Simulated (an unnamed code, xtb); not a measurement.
One start, two levels: hexafluorodisilane (intended: SMILES F[Si](F)(F)[Si](F)(F)F), torsions set: F1-Si2-Si5-F6 = -60 deg.

```xyz
8

F     -0.1975     0.5480    -2.2128
Si     0.0381     0.8882    -0.6866
F     -1.0367     2.0029    -0.3589
F      1.4195     1.6593    -0.6828
Si    -0.0371    -0.8890     0.6840
F     -1.4131    -1.6698     0.6741
F      1.0492    -1.9960     0.3695
F      0.1774    -0.5435     2.2133
```
Charge 0, spin multiplicity 1.

With GFN2-xTB (xtb) the first stationary point (very flat minimum (lowest mode 13 cm⁻¹; its symmetry is not resolved)) lies 0.001 eV below the start; the intended bonds are there; point group D3d.

Question: What does PBE0/def2-TZVP, restricted (unnamed code) give from the same start?

Answer: The same connectivity: the first stationary point (minimum) lies 0.228 eV below the start; the intended bonds are there; point group D3d.
Bonds (Å): F1–Si2 1.574, Si2–F3 1.574, Si2–F4 1.574, Si2–Si5 2.332, Si5–F6 1.574, Si5–F7 1.574, Si5–F8 1.574; angles (°): F1–Si2–F3 108.3, F1–Si2–F4 108.3, F1–Si2–Si5 110.6, F3–Si2–F4 108.3, F3–Si2–Si5 110.6, F4–Si2–Si5 110.6, Si2–Si5–F6 110.6, Si2–Si5–F7 110.6, Si2–Si5–F8 110.6, F6–Si5–F7 108.3, F6–Si5–F8 108.3, F7–Si5–F8 108.3.  Bonds are judged by distance (1.2 times the sum of covalent radii, 1.32 for bridging hydrogen, 1.5 where pieces are held stiffly; atoms across a flat four-ring of two O, N, S or halogen bridges, and doubly bridged s-block atoms, are not joined).
